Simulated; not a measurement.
```yaml
crystal:
  periodic: [false, false, false]
  atoms:
    - {symbol: O, position_ang: [0.588246, 0.061856, 0.371350]}
    - {symbol: C, position_ang: [0.596000, -0.669630, -0.088133]}
    - {symbol: S, position_ang: [-0.391421, -0.852840, -0.611888]}
    - {symbol: Al, position_ang: [-0.420737, 0.494144, 0.090933]}
    - {symbol: H, position_ang: [1.165199, -1.013583, -0.089390]}
    - {symbol: H, position_ang: [-1.024121, 0.532356, 0.948236]}
    - {symbol: H, position_ang: [-0.329429, 1.513504, -0.487050]}
basis:
  gaussian: {orbitals: def2-SVPD, nuclear_model: gaussian}
hamiltonian: {xc: {name: BHLYP}}
accuracy: high
output: {forces: true}
```

```sh
$ dft run in.yaml --threads 2 --pin off --events-out ev --progress --plain --max-ram 4352MiB
```

Output, abridged:

```
Functional definition: BHLYP
2155 factors; integrals over basis functions are off by at most 3.3e-9 eV
mean field evaluation 1: about -20463.6953 eV, gradient 9.9e1 eV
mean field evaluation 2: about -20435.9234 eV, gradient 1.5e2 eV
mean field evaluation 4: about -20480.5083 eV, gradient 5.6e0 eV
mean field evaluation 8: about -20481.3485 eV, gradient 5.4e-1 eV
mean field evaluation 16: about -20481.3490 eV, gradient 7.1e-5 eV
mean field -20481.34903973 eV, -752.6756944531 hartree, gradient 3.4e-8 eV, S^2 0.000000; 0 other end points of the search recorded, 0 dependent functions left out
reference -20481.34906315 eV, -752.6756953139 hartree; 23, 23 occupied and 95, 95 virtual orbitals, 2155 factors
Total energy: -20481.34906315 eV, -752.6756953139 hartree
Atom 0 at     0.588246     0.061856     0.371350 Å, force    84.067694    71.238937    89.580866 eV/Å
Atom 1 at     0.596000    -0.669630    -0.088133 Å, force    26.133376   -51.522439   -19.574148 eV/Å
Atom 2 at    -0.391421    -0.852840    -0.611888 Å, force   -79.622594   -57.961949   -66.625697 eV/Å
Atom 3 at    -0.420737     0.494144     0.090933 Å, force   -67.398593    58.906988   -14.284427 eV/Å
Atom 4 at     1.165199    -1.013583    -0.089390 Å, force    50.240427   -33.432568    -1.879030 eV/Å
Atom 5 at    -1.024121     0.532356     0.948236 Å, force   -14.441856     1.011808    20.000049 eV/Å
Atom 6 at    -0.329429     1.513504    -0.487050 Å, force     1.021546    11.759223    -7.217614 eV/Å
Dipole moment:     0.414704    -0.312686     0.007457 e Å
```

**Question.** Something in this input is off. What?

**Answer.** The geometry is squeezed to about two thirds of its size. The calculation finished and met its thresholds. The result belongs to that input, not to the molecule as meant.
